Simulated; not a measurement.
All-electron atom: S I in [Ne] 3s2 3p3 4p1 (not the ground configuration).

Method: Dirac Kohn-Sham, RPBE, spin-unpolarised, spherical densities, finite nucleus; open shells are shared between the two j in proportion to 2j + 1; Fermi nuclear charge, rms radius 3.2611 fm; computed with a radial shooting solver on a logarithmic mesh with Libxc functionals.

Energy parts (eV):
part                      energy
total                 -10853.179
kinetic                10901.693
electron-nucleus      -25776.537
Hartree                 4711.930
exchange-correlation    -690.264

Orbitals (lengths in bohr, moments of r in powers of bohr; <r^-3> diverges for s and p1/2; r(max) is where P^2 peaks):
orbital      occ.  eigenvalue (eV)  <r^-3>   r(max)    <r^2>   <1/r>
1s1/2           2        -2414.181       -  0.06327  0.01262   15.67
2s1/2           2        -219.4870       -   0.3881   0.2722   3.072
2p1/2           2        -164.9375       -   0.3248   0.2426   2.974
2p3/2           4        -163.6743   80.63   0.3266   0.2450   2.954
3s1/2           2         -23.5887       -    1.397    3.106  0.8363
3p1/2           1         -12.8338       -    1.552    4.265  0.7113
3p3/2           2         -12.7368   6.248    1.558    4.297  0.7081
4p1/2    0.333333          -1.3163       -    6.802    66.90  0.1623
4p3/2    0.666667          -1.3116  0.3000    6.815    67.17  0.1619

The highest occupied level is 4p3/2 at -1.312 eV. Summed over all electrons, <r^2> = 88.19 bohr^2, which gives a Langevin (diamagnetic) susceptibility term of -69.8 x 10^-6 cm^3/mol. The density falls to 0.001 e/bohr^3 at r = 3.87 bohr.

Cost: the run behind this took 0.12 s on one thread (processor not recorded).
